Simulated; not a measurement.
cis-Sn(NCMe)2Cl4 (C4H6Cl4N2Sn). Total charge 0; triplet. Geometry PBE-D4/def2-SVP, that of the neutral singlet; atoms count from 1.

```tsv
atom	x (Å)	y (Å)	z (Å)
Sn1	-0.253	0.659	1.026
N2	1.406	-1.028	0.290
C3	2.309	-1.551	0.816
C4	3.411	-2.153	1.539
H5	3.417	-1.718	2.560
H6	4.376	-1.929	1.044
H7	3.280	-3.250	1.613
Cl8	-2.006	2.252	1.365
N9	-1.182	0.443	-1.239
C10	-2.040	0.855	-1.916
C11	-3.125	1.404	-2.704
H12	-3.677	2.129	-2.071
H13	-3.819	0.603	-3.025
H14	-2.732	1.929	-3.597
Cl15	0.912	0.606	3.122
Cl16	1.269	2.078	-0.150
Cl17	-1.545	-1.330	1.326
```

In the def2 sets Sn takes a core potential; there is no spin–orbit coupling. Single mean-field runs in def2-TZVP are fitted with def2-universal-jkfit. At PBE0-D4/def2-TZVP a singlet of charge 0 lies 3.86 eV below the triplet at the same geometry.

Question: Estimate the Mulliken populations from the PBE0/def2-TZVP orbitals of the program.

Answer: 
```json
{"atom": "Sn1", "charge (e)": "0.82", "spin (α − β)": "0.40"}
{"atom": "N2", "charge (e)": "-0.07", "spin (α − β)": "0.00"}
{"atom": "C3", "charge (e)": "-0.06", "spin (α − β)": "0.06"}
{"atom": "C4", "charge (e)": "-0.25", "spin (α − β)": "-0.01"}
{"atom": "H5", "charge (e)": "0.18", "spin (α − β)": "0.01"}
{"atom": "H6", "charge (e)": "0.18", "spin (α − β)": "0.00"}
{"atom": "H7", "charge (e)": "0.18", "spin (α − β)": "0.00"}
{"atom": "Cl8", "charge (e)": "-0.31", "spin (α − β)": "0.31"}
{"atom": "N9", "charge (e)": "-0.05", "spin (α − β)": "0.00"}
{"atom": "C10", "charge (e)": "-0.07", "spin (α − β)": "0.05"}
{"atom": "C11", "charge (e)": "-0.25", "spin (α − β)": "-0.01"}
{"atom": "H12", "charge (e)": "0.19", "spin (α − β)": "0.00"}
{"atom": "H13", "charge (e)": "0.18", "spin (α − β)": "0.00"}
{"atom": "H14", "charge (e)": "0.18", "spin (α − β)": "0.00"}
{"atom": "Cl15", "charge (e)": "-0.31", "spin (α − β)": "0.32"}
{"atom": "Cl16", "charge (e)": "-0.26", "spin (α − β)": "0.42"}
{"atom": "Cl17", "charge (e)": "-0.26", "spin (α − β)": "0.42"}
```
Mulliken values depend strongly on the basis.

Question: Where does the spin sit?

Answer: Summed by element: Sn 0.40, N 0.00, C 0.10, H 0.02, Cl 1.48, of 2 unpaired in all. Largest on single atoms: Cl17 0.42, Cl16 0.42, Sn1 0.40.

Question: And the Mayer bond orders between heavy atoms (over 0.3)?

Answer: Sn1–Cl8 0.75 (2.39 Å); Sn1–N9 0.30 (2.46 Å); Sn1–Cl15 0.72 (2.40 Å); Sn1–Cl16 0.69 (2.39 Å); Sn1–Cl17 0.69 (2.39 Å); N2–C3 2.77 (1.17 Å); C3–C4 0.99 (1.45 Å); N9–C10 2.77 (1.17 Å); C10–C11 0.99 (1.45 Å).
